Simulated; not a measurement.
Species: Cr4+. Configuration: [Ne] 3s2 3p5 3d2 4p1 (not the ground configuration). All-electron calculation, scalar-relativistic Kohn-Sham, exchange-only LDA, spin-unpolarised, spherical densities, finite nucleus; Fermi nuclear charge, rms radius 3.6452 fm. Program: a radial shooting solver on a logarithmic mesh with Libxc functionals.

Unscreened Slater integrals over Kohn-Sham orbitals (eV). Empty in this configuration: 4s.

\begin{tabular}{lr}
integral & value \\ \hline
F0(4p,4p) & 10.293 \\
F2(4p,4p) & 5.4851 \\
F0(4p,3d) & 13.015 \\
F2(4p,3d) & 3.5307 \\
G1(4p,3d) & 1.2914 \\
G3(4p,3d) & 1.2205 \\
F0(4p,3p) & 13.146 \\
F2(4p,3p) & 3.3196 \\
G0(4p,3p) & 0.89500 \\
G2(4p,3p) & 1.0703 \\
F0(4p,3s) & 13.203 \\
G1(4p,3s) & 1.0412 \\
F0(4p,4s) & 10.764 \\
G1(4p,4s) & 7.2813 \\
F0(3d,3d) & 25.610 \\
F2(3d,3d) & 12.381 \\
F4(3d,3d) & 7.8157 \\
F0(3d,3p) & 26.317 \\
F2(3d,3p) & 12.804 \\
G1(3d,3p) & 15.692 \\
G3(3d,3p) & 9.7016 \\
F0(3d,3s) & 26.796 \\
G2(3d,3s) & 12.106 \\
F0(3d,4s) & 14.082 \\
G2(3d,4s) & 1.6125 \\
F0(3p,3p) & 27.277 \\
F2(3p,3p) & 13.753 \\
F0(3p,3s) & 27.763 \\
G1(3p,3s) & 18.462 \\
F0(3p,4s) & 14.234 \\
G1(3p,4s) & 1.2285 \\
F0(3s,3s) & 28.296 \\
F0(3s,4s) & 14.305 \\
G0(3s,4s) & 0.89866 \\
F0(4s,4s) & 11.331 \\
\end{tabular}

Derived for the open shells (J is the average intra-shell exchange parameter used in DFT+U). 3p: J = F2/5 = 2.751 eV. 3d: Racah B = F2/49 - 5 F4/441 = 0.1641 eV, C = 35 F4/441 = 0.6203 eV, C/B = 3.78, F4/F2 = 0.631, J = (F2 + F4)/14 = 1.443 eV. 4p: J = F2/5 = 1.097 eV.

Time and hardware: the calculation behind this took 0.11 s on one thread (processor not recorded).
